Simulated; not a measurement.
Dispersion coefficients C6 (hartree bohr^6) between ground-configuration atoms and ions, from the Casimir-Polder integral (3/pi) of alpha_A(iw) alpha_B(iw). All-electron calculation, scalar-relativistic Kohn-Sham, LDA (Slater exchange, Perdew-Wang correlation), spin-polarised, spherical densities, finite nucleus; open shells are filled with parallel spins first (spin-orbit coupling, left out, can overturn this in heavy ions); Fermi nuclear charge, rms radius of each element as measured or else 0.836 A^(1/3) + 0.57 fm. Program: a radial shooting solver on a logarithmic mesh with Libxc functionals. Response by self-consistent Sternheimer equations with the Hartree and adiabatic LDA kernel, the relativistic mass of each level held fixed and spin-orbit coupling left out. For heavy and open-shell atoms this level of theory can miss by tens of per cent.

C6     Au2+    Cf+     Pb     Nd     As     Rh
Au2+  58.78
Cf+   141.4  438.5
Pb    180.3  578.6  768.4
Nd    289.4   1095   1469   3125
As    114.2  347.4  460.7  840.5  282.1
Rh    139.9  445.1  590.2   1127  354.0  453.6

Static polarisabilities (bohr^3): Au2+ ([Xe] 4f14 5d9) 8.904, Cf+ ([Rn] 5f10 7s1) 49.11, Pb ([Hg] 6p2) 66.84, Nd ([Xe] 4f4 6s2) 188.8, As ([Ar] 3d10 4s2 4p3) 33.23, Rh ([Kr] 4d8 5s1) 51.34. The combination rule 2 Ca Cb / ((alpha_b/alpha_a) Ca + (alpha_a/alpha_b) Cb) gives 445.8 for Rh-Cf+, against 445.1 from the integral.

Cost: 6 timed runs behind this needed 1.9 to 5.6 s of wall time each (median 3.6 s), on one thread (processor not recorded).
